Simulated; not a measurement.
H2Si, charge +1, doublet, at a GFN2-xTB geometry (a state made from the parent by changing its charge; the spin is typed, not shown lowest).

The program was given this input:
Input:
```yaml
crystal:
  periodic: [false, false, false]
  atoms:
    - {symbol: Si, position_ang: [-0.00145387, 0.07386784, 0.00432301]}
    - {symbol: H, position_ang: [-1.33576333, -0.54636664, 0.01759822]}
    - {symbol: H, position_ang: [1.35611754, -0.48778307, -0.07812031]}
basis:
  gaussian:
    orbitals: aug-cc-pVDZ
total_charge: 1
magnetization: {spin_polarized: true, initial_magnetization: 1}
correlation: {method: ccsd}
scf: {lower_state_search: off}
```

**Question.** What SCF-reference <S^2> does CCSD/aug-cc-pVDZ run with an electronic-structure code give?

**Answer.** 0.754

**Question.** Predict the MP2 correlation energy from CCSD/aug-cc-pVDZ.

**Answer.** -0.0634 Eh

**Question.** Estimate the T1 diagnostic that CCSD/aug-cc-pVDZ returns for this input.

**Answer.** 0.014

**Question.** What is the computed number of basis functions (CCSD/aug-cc-pVDZ)?

**Answer.** 45
